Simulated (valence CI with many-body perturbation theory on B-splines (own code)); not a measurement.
Missing levels of Fr55+

Calculated by relativistic CI+MBPT: four valence electrons over a frozen Dirac-Fock core [Ar] 3d10, a basis of 11 s, 11 p, 10 d, 8 f, 5 g, 2 h functions for each j, with the one-electron correlation potential Σ1 (screened to all orders), the two-electron term Σ2, the three-electron term Σ3, Breit, model QED; selected single and double excitations, second order for the rest, scaled by the run's own slope (own B-spline code, finite nucleus).

No measured spectrum was set against this ion. As an estimate, large intervals hold to a few tenths of a per cent, small ones and those within an open d or f shell to about a per cent. Among the levels kept, up to 430 cm⁻¹ of a level comes from second order outside the variational space, and about a tenth of that is noise between levels of different J, which matters for small intervals.

```
                     Level  E (Ry)
        (4s^2 4p1/2^2) J=0   0.000
    (4s^2 4p1/2 4p3/2) J=1  16.478
    (4s^2 4p1/2 4p3/2) J=2  16.872
    (4s 4p1/2^2 4p3/2) J=2       ?
    (4s 4p1/2^2 4p3/2) J=1  27.507
    (4s^2 4p1/2 4d3/2) J=2  31.149
    (4s^2 4p1/2 4d3/2) J=1       ?
        (4s^2 4p3/2^2) J=2       ?
        (4s^2 4p3/2^2) J=0  34.507
    (4s^2 4p1/2 4d5/2) J=2  35.546
    (4s^2 4p1/2 4d5/2) J=3  35.632
    (4s 4p1/2^2 4d3/2) J=1       ?
    (4s 4p1/2^2 4d3/2) J=2       ?
(4s 4p1/2 4p3/2^2) J=2 [a]  42.273
    (4s 4p1/2 4p3/2^2) J=3       ?
    (4s 4p1/2 4p3/2^2) J=0  43.632
(4s 4p1/2 4p3/2^2) J=1 [a]  44.338
(4s 4p1/2 4p3/2^2) J=2 [b]  44.480
(4s 4p1/2 4p3/2^2) J=1 [b]  44.615
    (4s 4p1/2^2 4d5/2) J=3  45.098
```

Levels are named by their leading jj configuration (3d3/2^4 stands for four electrons in 3d with j = 3/2), which in mixed levels can hold well under half, so a name can repeat and another be missing. Letters in brackets count levels of one name in rising energy.

(1) The levels stand in rising order. What does the calculation give for the missing energies?

Answers

(1) (4s 4p1/2^2 4p3/2) J=2 26.157; (4s^2 4p1/2 4d3/2) J=1 32.908; (4s^2 4p3/2^2) J=2 33.655; (4s 4p1/2^2 4d3/2) J=1 40.941; (4s 4p1/2^2 4d3/2) J=2 41.299; (4s 4p1/2 4p3/2^2) J=3 43.102.

The calculation behind this needed 2.5 min of wall time on one thread of Arm Neoverse V1. The host was shared, so the time is rough.
